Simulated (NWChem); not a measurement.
C5H4O; SMILES C#CC1=COC1

```xyz
10

C     -0.0086    -2.7519     0.0000
C      0.0452    -1.5237     0.0000
C      0.0631    -0.1228     0.0000
C      0.9694     0.9033     0.0000
O      0.0965     1.9667     0.0000
C     -0.9939     0.9738     0.0000
H     -0.0456    -3.8318     0.0000
H      2.0586     1.0576     0.0000
H     -1.6116     1.0767    -0.9149
H     -1.6116     1.0767     0.9149
```
Atoms are numbered in this order, from 1.

Results from NWChem. The geometry was optimised at PBE-D3(BJ)/def2-SVP. Level: PBE/def2-SVP with SMD (1 M gas to 1 M solution), gas-phase geometry.

For solvent water:

```
Quantity                                     Result
-------------------------------------------  ------
solvation free energy (kcal/mol)               -2.0
cavity-dispersion-structure term (kcal/mol)     4.7
```

**Question.** What are these values for solvent ethanol?

**Answer.** 
| Property | Result |
|---|---|
| solvation free energy (kcal/mol) | -4.1 |
| cavity-dispersion-structure term (kcal/mol) | 2.3 |
